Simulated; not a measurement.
Cs III, 53 electrons, occupied as [Kr] 4d9 5s2 5p5 5d1 (not the ground configuration). Calculated with a radial shooting solver on a logarithmic mesh with Libxc functionals: Dirac Kohn-Sham, PBE, spin-unpolarised, spherical densities, point nucleus; open shells fill j = l - 1/2 first.

Radial electron density D(r) = 4 pi r^2 rho(r):

```
   r/bohr * D(r) (the largest magnitude, 92.9, reaches the edge; | marks zero)
 0.001054 |*
 0.001228 | *
 0.001418 | *
 0.001637 |  *
 0.001891 |   *
 0.002201 |    *
 0.002542 |     *
 0.002936 |       *
 0.003418 |         *
 0.003947 |           *
 0.004559 |              *
 0.005265 |                 *
 0.006129 |                    *
 0.007078 |                        *
 0.008175 |                            *
 0.009517 |                                *
  0.01099 |                                   *
  0.01269 |                                       *
  0.01466 |                                         *
  0.01707 |                                          *
  0.01971 |                                          *
  0.02276 |                                         *
   0.0265 |                                       *
   0.0306 |                                      *
  0.03534 |                                     *
  0.04081 |                                      *
  0.04751 |                                         *
  0.05487 |                                             *
  0.06337 |                                                  *
  0.07378 |                                                      *
   0.0852 |                                                      *
   0.0984 |                                                   *
   0.1136 |                                              *
   0.1323 |                                        *
   0.1528 |                                       *
   0.1764 |                                         *
   0.2054 |                                             *
   0.2372 |                                              *
    0.274 |                                          *
   0.3164 |                                 *
   0.3683 |                       *
   0.4254 |                *
   0.4913 |               *
   0.5719 |                *
   0.6605 |                 *
   0.7628 |               *
    0.881 |           *
    1.026 |       *
    1.184 |     *
    1.368 |   *
    1.592 |   *
    1.839 |  *
    2.124 | *
    2.453 | *
    2.856 |*
    3.298 *
    3.809 *
    4.434 *
    5.121 *
    5.914 *
     6.83 *
    7.951 *
```

D(r) has 4 maxima, at r = 0.0183, 0.0806, 0.230, 0.640 bohr, and minima at 0.0356, 0.152, 0.480 bohr, inside which lie 2.02, 11.19, 29.03 electrons.

The run behind this took 0.19 s (wall time) on one thread (processor not recorded).
